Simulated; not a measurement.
The zinc ion Zn3+, 27 electrons, occupied as [Ar] 3d9. All-electron calculation, scalar-relativistic Kohn-Sham, TASK exchange with Perdew-Wang LDA correlation, spin-polarised, spherical densities, finite nucleus; open shells are filled with parallel spins first; meta-GGA in the generalised Kohn-Sham scheme; Fermi nuclear charge, rms radius 3.9283 fm. Program: a radial shooting solver on a logarithmic mesh with Libxc functionals.

Local quantities along the radius. ELF = 1/(1 + alpha^2) is the electron localisation function; alpha = (tau - tau_W)/tau_unif compares the Pauli kinetic energy density with that of the uniform gas (summed over spins); r v_xc is r times the local exchange-correlation potential of spin up (hartree bohr, multiplicative part alone); -r V(r) is the screened charge that the Kohn-Sham potential of spin up presents (atomic units); s = |grad rho|/(2 (3 pi^2)^(1/3) rho^(4/3)) is the reduced gradient. tau is taken from the large components.

| r (bohr) | ELF | alpha | r v_xc | -r V(r) | s |
|---|---|---|---|---|---|
| 0.001676 | 1.000 | 0.01762 | -0.1793 | 29.94 | 0.5345 |
| 0.00189 | 1.000 | 0.01762 | -0.1830 | 29.91 | 0.5180 |
| 0.002131 | 1.000 | 0.01769 | -0.1876 | 29.88 | 0.5039 |
| 0.002403 | 1.000 | 0.01784 | -0.1933 | 29.85 | 0.4918 |
| 0.002688 | 1.000 | 0.01805 | -0.1995 | 29.82 | 0.4822 |
| 0.00303 | 1.000 | 0.01836 | -0.2072 | 29.78 | 0.4737 |
| 0.003417 | 1.000 | 0.01877 | -0.2160 | 29.73 | 0.4669 |
| 0.003852 | 1.000 | 0.01929 | -0.2261 | 29.68 | 0.4616 |
| 0.004343 | 1.000 | 0.01994 | -0.2373 | 29.62 | 0.4578 |
| 0.004897 | 1.000 | 0.02075 | -0.2497 | 29.55 | 0.4555 |
| 0.005521 | 1.000 | 0.02174 | -0.2634 | 29.48 | 0.4546 |
| 0.006225 | 0.999 | 0.02294 | -0.2783 | 29.40 | 0.4551 |
| 0.006963 | 0.999 | 0.02431 | -0.2933 | 29.31 | 0.4568 |
| 0.007851 | 0.999 | 0.02610 | -0.3104 | 29.21 | 0.4602 |
| 0.008852 | 0.999 | 0.02830 | -0.3283 | 29.09 | 0.4651 |
| 0.009981 | 0.999 | 0.03103 | -0.3469 | 28.95 | 0.4717 |
| 0.01125 | 0.999 | 0.03447 | -0.3657 | 28.80 | 0.4801 |
| 0.01269 | 0.999 | 0.03882 | -0.3841 | 28.63 | 0.4905 |
| 0.01431 | 0.998 | 0.04441 | -0.4016 | 28.44 | 0.5031 |
| 0.01613 | 0.997 | 0.05170 | -0.4174 | 28.23 | 0.5181 |
| 0.01804 | 0.996 | 0.06063 | -0.4300 | 28.00 | 0.5347 |
| 0.02034 | 0.995 | 0.07342 | -0.4414 | 27.74 | 0.5553 |
| 0.02293 | 0.992 | 0.09101 | -0.4521 | 27.45 | 0.5792 |
| 0.02586 | 0.987 | 0.1157 | -0.4672 | 27.13 | 0.6067 |
| 0.02916 | 0.978 | 0.1512 | -0.4971 | 26.80 | 0.6376 |
| 0.03287 | 0.960 | 0.2030 | -0.5565 | 26.47 | 0.6713 |
| 0.03706 | 0.927 | 0.2797 | -0.6518 | 26.14 | 0.7065 |
| 0.04179 | 0.866 | 0.3937 | -0.7540 | 25.79 | 0.7395 |
| 0.04674 | 0.769 | 0.5476 | -0.7923 | 25.37 | 0.7629 |
| 0.0527 | 0.624 | 0.7768 | -0.7315 | 24.79 | 0.7704 |
| 0.05942 | 0.467 | 1.068 | -0.6325 | 24.13 | 0.7464 |
| 0.067 | 0.349 | 1.366 | -0.5978 | 23.48 | 0.6797 |
| 0.07554 | 0.292 | 1.557 | -0.6436 | 22.87 | 0.5727 |
| 0.08517 | 0.297 | 1.537 | -0.7253 | 22.25 | 0.4510 |
| 0.09603 | 0.363 | 1.323 | -0.8085 | 21.58 | 0.3518 |
| 0.1083 | 0.481 | 1.040 | -0.8830 | 20.85 | 0.2996 |
| 0.1211 | 0.605 | 0.8080 | -0.9363 | 20.11 | 0.2945 |
| 0.1365 | 0.714 | 0.6329 | -0.9796 | 19.27 | 0.3247 |
| 0.154 | 0.780 | 0.5306 | -1.024 | 18.40 | 0.3799 |
| 0.1736 | 0.806 | 0.4913 | -1.077 | 17.52 | 0.4520 |
| 0.1957 | 0.790 | 0.5162 | -1.141 | 16.64 | 0.5356 |
| 0.2207 | 0.717 | 0.6290 | -1.192 | 15.74 | 0.6227 |
| 0.2488 | 0.562 | 0.8828 | -1.115 | 14.72 | 0.6926 |
| 0.2805 | 0.362 | 1.327 | -0.9146 | 13.55 | 0.7006 |
| 0.3138 | 0.237 | 1.792 | -0.8767 | 12.60 | 0.6056 |
| 0.3538 | 0.214 | 1.915 | -0.9913 | 11.71 | 0.4159 |
| 0.3989 | 0.301 | 1.522 | -1.125 | 10.81 | 0.2584 |
| 0.4497 | 0.475 | 1.052 | -1.254 | 9.904 | 0.2094 |
| 0.5071 | 0.638 | 0.7534 | -1.333 | 8.966 | 0.2423 |
| 0.5717 | 0.733 | 0.6042 | -1.383 | 8.052 | 0.3129 |
| 0.6446 | 0.770 | 0.5465 | -1.424 | 7.220 | 0.3995 |
| 0.7268 | 0.769 | 0.5480 | -1.455 | 6.499 | 0.4968 |
| 0.8129 | 0.739 | 0.5938 | -1.470 | 5.936 | 0.5993 |
| 0.9166 | 0.675 | 0.6941 | -1.464 | 5.445 | 0.7274 |
| 1.033 | 0.573 | 0.8630 | -1.403 | 5.029 | 0.8830 |
| 1.165 | 0.439 | 1.131 | -1.241 | 4.619 | 1.079 |
| 1.314 | 0.294 | 1.550 | -0.9445 | 4.161 | 1.333 |
| 1.481 | 0.170 | 2.207 | -0.5640 | 3.681 | 1.671 |
| 1.67 | 0.087 | 3.246 | -0.2347 | 3.294 | 2.131 |
| 1.883 | 0.040 | 4.899 | -0.06363 | 3.091 | 2.772 |
| 2.106 | 0.018 | 7.372 | -0.03832 | 3.051 | 3.625 |
| 2.375 | 0.007 | 11.86 | -0.08732 | 3.092 | 4.996 |
| 2.677 | 0.002 | 20.22 | -0.1475 | 3.149 | 7.199 |
| 3.019 | 0.001 | 37.42 | -0.1728 | 3.173 | 10.94 |

On this mesh the ELF has minima near r = 0.076, 0.35 bohr, which separate the shells, and maxima near 0.17 (0.81), 0.64 (0.77).

The calculation behind this took 0.18 s of wall time on one thread (processor not recorded).
